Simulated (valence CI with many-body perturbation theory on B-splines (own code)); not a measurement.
## Cm⁸¹⁺: E2, M1 decay

Level of theory: relativistic CI+MBPT: five valence electrons over a frozen Dirac-Fock core [Ne], a basis of 9 s, 9 p, 8 d, 6 f, 3 g, 1 h functions for each j, with the one-electron correlation potential Σ1 (screened to all orders), the two-electron term Σ2, the three-electron term Σ3, Breit, model QED; selected single and double excitations, second order for the rest (own B-spline code, finite nucleus).

No measured spectrum was set against this ion. As an estimate, large intervals hold to a few tenths of a per cent, small ones and those within an open d or f shell to about a per cent. Among the levels kept, up to 620 cm⁻¹ of a level comes from second order outside the variational space, and about a tenth of that is noise between levels of different J, which matters for small intervals.

Lines 1 to 18 of 18 in falling wavelength, among levels below 2297.3 eV, chosen from the decays that carry over 1 % of a level's rate. Wavelengths and rates use the calculated energies. Electric multipoles are in the length gauge, E1 and E2 with the static RPA response of the core. Weak lines are less certain than strong ones. Lines between different terms over intervals too small for the method are left out, as are lines whose strength nearly cancels. The highest levels of a list are the least certain.

Levels are named by their leading jj configuration (3d3/2^4 stands for four electrons in 3d with j = 3/2), which in mixed levels can hold well under half, so a name can repeat and another be missing. Letters in brackets count levels of one name in rising energy.

```tsv
λ vac (Å)	Upper	Lower	Type	A (s⁻¹)	Branch %
45.75	(3s^2 3p1/2 3p3/2 3d5/2) J=9/2	(3s^2 3p1/2 3p3/2 3d3/2) J=7/2	M1	1.12e+08	14.8
9.961	(3s^2 3p1/2 3p3/2 3d5/2) J=7/2 [a]	(3s^2 3p1/2^2 3d5/2) J=5/2	M1	1.05e+10	72.4
9.829	(3s^2 3p1/2 3p3/2 3d5/2) J=9/2	(3s^2 3p1/2^2 3d5/2) J=5/2	E2	6.45e+08	85.1
9.809	(3s^2 3p1/2 3p3/2 3d3/2) J=5/2 [a]	(3s^2 3p1/2^2 3d3/2) J=3/2	M1	5.88e+09	23.9
9.809	(3s^2 3p1/2 3p3/2 3d3/2) J=5/2 [a]	(3s^2 3p1/2^2 3d3/2) J=3/2	E2	3.22e+08	1.3
9.765	(3s^2 3p1/2 3p3/2^2) J=3/2	(3s^2 3p1/2^2 3p3/2) J=3/2	M1	1.80e+10	97.9
9.765	(3s^2 3p1/2 3p3/2^2) J=3/2	(3s^2 3p1/2^2 3p3/2) J=3/2	E2	3.52e+08	1.9
9.759	(3s^2 3p1/2 3p3/2 3d3/2) J=1/2 [a]	(3s^2 3p1/2^2 3d3/2) J=3/2	M1	1.08e+10	5.4
9.686	(3s^2 3p1/2 3p3/2 3d3/2) J=7/2	(3s^2 3p1/2^2 3d3/2) J=3/2	E2	7.44e+08	13.1
9.651	(3s^2 3p1/2 3p3/2^2) J=5/2	(3s^2 3p1/2^2 3p3/2) J=3/2	M1	3.02e+09	25.2
9.651	(3s^2 3p1/2 3p3/2^2) J=5/2	(3s^2 3p1/2^2 3p3/2) J=3/2	E2	1.27e+09	10.6
9.488	(3s^2 3p1/2 3p3/2^2) J=1/2	(3s^2 3p1/2^2 3p3/2) J=3/2	M1	9.49e+09	86.1
9.488	(3s^2 3p1/2 3p3/2^2) J=1/2	(3s^2 3p1/2^2 3p3/2) J=3/2	E2	9.76e+08	8.9
6.671	(3s 3p1/2^2 3p3/2 3d3/2) J=5/2 [a]	(3s^2 3p1/2^2 3p3/2) J=3/2	E2	1.98e+09	1.3
6.632	(3s 3p1/2^2 3d3/2^2) J=3/2	(3s^2 3p1/2^2 3d3/2) J=3/2	E2	1.74e+09	1.1
6.615	(3s 3p1/2^2 3p3/2 3d3/2) J=7/2	(3s^2 3p1/2^2 3p3/2) J=3/2	E2	3.24e+09	2.0
6.581	(3s 3p1/2^2 3d3/2^2) J=5/2	(3s^2 3p1/2^2 3d3/2) J=3/2	E2	6.79e+09	3.8
6.476	(3s 3p1/2^2 3d3/2^2) J=1/2	(3s^2 3p1/2^2 3d3/2) J=3/2	E2	5.09e+09	2.8
```

Time and hardware: the run behind this took 5 min of wall time on one thread of Intel Xeon Platinum 8259CL (Skylake/Cascade Lake). The host was shared with other jobs.
